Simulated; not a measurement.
Consider the substitution at a C–Zn bond: `C/C=[C](/F)[ZnH]` + H₂Se → `C/C=C(\F)[SeH]` + `[ZnH2]`.

Computed with an electronic-structure code on PBE0-D4/def2-TZVP structures; ΔE is electronic, products minus reactants. CCSD(T)/CBS is the MP2 limit (def2-TZVPP, def2-QZVPP) plus CCSD(T) − MP2 in def2-TZVPP, frozen cores. Double bonds are as drawn, so ΔE can hold a change between cis and trans. Functionals use def2-TZVPP. B3LYP here is the variant with VWN-RPA as its local correlation; programs differ in this. For Se outer-core shells are correlated without core-valence functions, which leaves a few kJ/mol of doubt a bond. Scalar relativity is left out up to krypton. Each species was taken in one conformer, which may not be the lowest.

(1) Is it downhill or uphill in electronic energy at CCSD(T)/CBS, and by how much? (Best estimate.)

(2) What do these levels give: PBE0-D4, B3LYP-D4, B2PLYP, r2SCAN, B3LYP, CCSD/def2-TZVPP, CCSD(T)/def2-TZVPP, HF/def2-QZVPP, MP2/def2-QZVPP, SCS-MP2/def2-QZVPP, MP2/CBS(def2), CCSD/CBS(def2)? (Best estimate.)

Largest T1 diagnostic among the species: 0.016.

Results:

(1) Computed: Uphill: ΔE = +8.6 kcal/mol.

(2) The program gave: PBE0-D4 6.9, B3LYP-D4 7.4, B2PLYP 8.1, r2SCAN 7.5, B3LYP 8.1, CCSD/def2-TZVPP 8.2, CCSD(T)/def2-TZVPP 7.9, HF/def2-QZVPP 8.3, MP2/def2-QZVPP 7.9, SCS-MP2/def2-QZVPP 7.8, MP2/CBS(def2) 8.1, CCSD/CBS(def2) 8.8 kcal/mol.

The D4 term adds −0.8 kcal/mol with B3LYP and −0.4 kcal/mol with PBE0; it sums over pairs of atoms, weighted by their polarisabilities, and B3LYP, whose exchange is more repulsive, gets the larger term.

Wall times of runs on species here (3 to 10 atoms): PBE0-D4/def2-TZVPP single point (4 runs), 0.56 to 3.7 s each on 2 to 4 threads; CCSD(T)/def2-QZVPP single point, 7.5 s on 2 threads; PBE0-D4/def2-TZVP relaxation (4 runs), 3.4 s to 1.7 min each on 2 to 4 threads; CCSD(T)/def2-TZVPP single point (2 runs), 1.4 s to 3.8 min each on 2 to 4 threads. They ran on various AMD EPYC and Arm Neoverse processors (where recorded). Some hosts were shared with other jobs. The program was a development build.
